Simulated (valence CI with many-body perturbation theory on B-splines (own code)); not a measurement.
# E1 transitions of Rf LXXIII

Calculated by configuration interaction combined with many-body perturbation theory (CI+MBPT): four valence electrons over a frozen Dirac-Fock core [Ar] 3d10, radial functions for each j: 11 s, 11 p, 10 d, 8 f, 5 g, 2 h, with the one-electron correlation potential Σ1 (screened to all orders), the two-electron term Σ2, the three-electron term Σ3, Breit, model QED; selected single and double excitations, second order for the rest, scaled by the run's own slope (own B-spline code, finite nucleus).

The last digits are not significant, and no measured levels were compared; by estimate large intervals hold to a few tenths of a per cent, small ones and those within an open d or f shell to about a per cent. Among the levels kept, up to 610 cm⁻¹ of a level comes from second order outside the variational space, and about a tenth of that is noise between levels of different J, which matters for small intervals.

Lines 1 to 50 of 571 in falling wavelength, among levels below 2241.2 eV, chosen from the strongest by gf and those to the six lowest levels. Wavelengths and rates use the calculated energies. Electric multipoles are in the length gauge, E1 and E2 with the static RPA response of the core. Weak lines are less certain than strong ones. Lines between different terms over intervals too small for the method are left out, as are lines whose strength nearly cancels. Where a level lies close to another of its J and parity, the split of strength between their lines is uncertain. The highest levels of a list are the least certain.

Levels are named by their leading jj configuration (3d3/2^4 stands for four electrons in 3d with j = 3/2), which in mixed levels can hold well under half, so a name can repeat and another be missing. Letters in brackets count levels of one name in rising energy.

```tsv
λ vac (nm)	Upper	Lower	A (s⁻¹)	S (a.u.) with core polarisation	S without
8.095	(4s 4p1/2 4d3/2^2) J=3	(4s^2 4d3/2^2) J=2	1.69e+10	3.10e-02	3.26e-02
7.624	(4s 4p1/2^2 4d3/2) J=2	(4s^2 4p1/2 4d3/2) J=1	2.79e+10	3.05e-02	3.21e-02
7.596	(4s 4p1/2 4p3/2 4d3/2) J=4	(4s^2 4p3/2 4d3/2) J=3	3.14e+10	6.11e-02	6.42e-02
7.551	(4s 4p1/2 4d3/2 4d5/2) J=5	(4s^2 4d3/2 4d5/2) J=4	3.49e+10	8.16e-02	8.57e-02
7.485	(4p1/2^2 4p3/2 4d3/2) J=3	(4s 4p1/2 4p3/2 4d3/2) J=2 [d]	2.03e+10	2.95e-02	3.10e-02
7.385	(4s 4p1/2 4p3/2 4f5/2) J=4 [b]	(4s^2 4p3/2 4f5/2) J=3	1.69e+10	3.01e-02	3.17e-02
7.343	(4s 4p1/2 4p3/2 4f5/2) J=5	(4s^2 4p3/2 4f5/2) J=4	3.85e+10	8.27e-02	8.68e-02
7.107	(4s 4p1/2 4d5/2^2) J=5	(4s^2 4d5/2^2) J=4	4.63e+10	9.02e-02	9.47e-02
7.058	(4s 4p1/2 4p3/2 4f7/2) J=6	(4s^2 4p3/2 4f7/2) J=5	5.28e+10	1.19e-01	1.25e-01
7.038	(4s 4p1/2 4d3/2 4d5/2) J=3 [b]	(4s^2 4d3/2 4d5/2) J=3	2.26e+10	2.72e-02	2.86e-02
7.030	(4s 4p1/2 4d3/2 4d5/2) J=3 [c]	(4s^2 4d3/2 4d5/2) J=2	2.26e+10	2.71e-02	2.85e-02
7.023	(4s 4p1/2 4p3/2 4d3/2) J=2 [b]	(4s^2 4p3/2 4d3/2) J=2	3.25e+10	2.78e-02	2.92e-02
7.007	(4s 4p1/2 4p3/2 4d5/2) J=5	(4s^2 4p3/2 4d5/2) J=4	4.30e+10	8.04e-02	8.45e-02
6.965	(4s 4p1/2 4p3/2 4f7/2) J=5 [b]	(4s^2 4p3/2 4f7/2) J=4	4.61e+10	8.46e-02	8.88e-02
6.942	(4s 4p1/2 4d5/2^2) J=3 [a]	(4s^2 4d5/2^2) J=2	4.96e+10	5.73e-02	6.02e-02
6.920	(4s 4p1/2^2 4p3/2) J=2	(4s^2 4p1/2 4p3/2) J=2	3.71e+10	3.04e-02	3.19e-02
6.907	(4s 4p1/2 4p3/2 4f7/2) J=4 [b]	(4s^2 4p3/2 4f7/2) J=3	3.53e+10	5.17e-02	5.42e-02
6.906	(4s 4p1/2 4p3/2 4f5/2) J=4 [a]	(4s^2 4d3/2 4d5/2) J=4	2.03e+10	2.98e-02	3.13e-02
6.878	(4s 4p1/2 4p3/2^2) J=3	(4s^2 4p3/2^2) J=2	4.26e+10	4.79e-02	5.04e-02
6.878	(4s 4p1/2 4p3/2 4d5/2) J=4 [c]	(4s^2 4p3/2 4d5/2) J=3	3.17e+10	4.57e-02	4.81e-02
6.870	(4s 4p1/2^2 4f5/2) J=3	(4s^2 4p1/2 4f5/2) J=2	5.49e+10	6.15e-02	6.45e-02
6.862	(4p1/2^2 4p3/2 4d5/2) J=4	(4s 4p1/2 4p3/2 4d5/2) J=3 [c]	3.11e+10	4.46e-02	4.69e-02
6.837	(4s 4p1/2^2 4d5/2) J=3	(4s^2 4p1/2 4d5/2) J=3	3.77e+10	4.16e-02	4.37e-02
6.824	(4p1/2^2 4p3/2 4d5/2) J=3	(4s 4p1/2 4p3/2 4d5/2) J=2 [d]	3.46e+10	3.80e-02	3.99e-02
6.780	(4s 4p1/2 4p3/2 4f5/2) J=3 [b]	(4s^2 4p3/2 4f5/2) J=3	3.05e+10	3.29e-02	3.45e-02
6.759	(4s 4p1/2^2 4d5/2) J=3	(4s^2 4p1/2 4d5/2) J=2	5.19e+10	5.53e-02	5.81e-02
6.754	(4s 4p1/2 4p3/2 4f5/2) J=4 [c]	(4s^2 4p3/2 4f5/2) J=4	3.69e+10	5.04e-02	5.30e-02
6.748	(4s 4p1/2 4p3/2 4f7/2) J=3 [b]	(4s^2 4p3/2 4f7/2) J=3	3.67e+10	3.90e-02	4.10e-02
6.741	(4s 4p1/2 4p3/2 4d5/2) J=3 [b]	(4s^2 4p3/2 4d5/2) J=2	3.34e+10	3.53e-02	3.71e-02
6.724	(4p1/2^2 4p3/2^2) J=2	(4s 4p1/2 4p3/2^2) J=2 [b]	3.62e+10	2.71e-02	2.85e-02
6.720	(4p1/2^2 4p3/2 4d5/2) J=3	(4s 4p1/2 4p3/2 4d5/2) J=3 [d]	4.05e+10	4.24e-02	4.46e-02
6.716	(4s 4p1/2^2 4f7/2) J=4	(4s^2 4p1/2 4f7/2) J=4	4.27e+10	5.75e-02	6.04e-02
6.712	(4s 4p1/2 4p3/2 4d3/2) J=3 [c]	(4s^2 4p3/2 4d3/2) J=3	5.62e+10	5.87e-02	6.17e-02
6.694	(4s 4p1/2 4p3/2 4f5/2) J=3 [c]	(4s^2 4p3/2 4f5/2) J=2	3.32e+10	3.44e-02	3.61e-02
6.693	(4s 4p1/2^2 4f7/2) J=4	(4s^2 4p1/2 4f7/2) J=3	7.43e+10	9.90e-02	1.04e-01
6.678	(4s 4p1/2^2 4p3/2) J=2	(4s^2 4p1/2 4p3/2) J=1	4.12e+10	3.03e-02	3.18e-02
6.650	(4s 4p1/2 4d5/2^2) J=2 [b]	(4s^2 4d5/2^2) J=2	5.37e+10	3.90e-02	4.10e-02
6.609	(4p1/2^2 4p3/2 4d5/2) J=4	(4s 4p1/2 4p3/2 4d5/2) J=4 [b]	2.61e+10	3.35e-02	3.52e-02
6.607	(4p1/2^2 4p3/2 4d3/2) J=2	(4s 4p1/2 4p3/2 4d3/2) J=2 [b]	4.52e+10	3.22e-02	3.38e-02
6.604	(4s 4p1/2^2 4d3/2) J=1	(4s^2 4p1/2 4d3/2) J=2	8.35e+10	3.56e-02	3.74e-02
6.596	(4p1/2^2 4p3/2 4d3/2) J=1	(4s 4p1/2 4p3/2 4d3/2) J=1 [c]	6.48e+10	2.75e-02	2.90e-02
6.590	(4s 4p1/2 4p3/2 4d5/2) J=2 [c]	(4s^2 4p3/2 4d5/2) J=1	5.36e+10	3.79e-02	3.98e-02
6.587	(4s 4p1/2 4d5/2^2) J=1 [a]	(4s^2 4d5/2^2) J=2	5.89e+10	2.49e-02	2.62e-02
6.565	(4s 4p1/2 4p3/2 4f7/2) J=2 [c]	(4s^2 4p3/2 4f7/2) J=2	3.64e+10	2.54e-02	2.67e-02
6.557	(4s 4p1/2^2 4f5/2) J=2	(4s^2 4p1/2 4f5/2) J=3	8.52e+10	5.93e-02	6.22e-02
6.554	(4p1/2^2 4p3/2 4d3/2) J=3	(4s 4p1/2 4p3/2 4d3/2) J=3 [c]	6.93e+10	6.74e-02	7.08e-02
6.554	(4s 4p1/2 4d5/2^2) J=4 [b]	(4s^2 4d5/2^2) J=4	4.90e+10	6.13e-02	6.44e-02
6.528	(4s 4p1/2 4p3/2 4d5/2) J=2 [b]	(4s^2 4p3/2 4d5/2) J=2	4.50e+10	3.09e-02	3.25e-02
6.493	(4s 4p1/2^2 4f7/2) J=3	(4s^2 4p1/2 4f7/2) J=4	8.52e+10	8.06e-02	8.45e-02
6.469	(4s 4p1/2 4d5/2^2) J=3 [b]	(4s^2 4d5/2^2) J=4	6.59e+10	6.17e-02	6.48e-02
```

Run time: the run behind this took 2.5 min of wall time on one thread of Arm Neoverse V1. The host was shared with other jobs, which can slow a run.
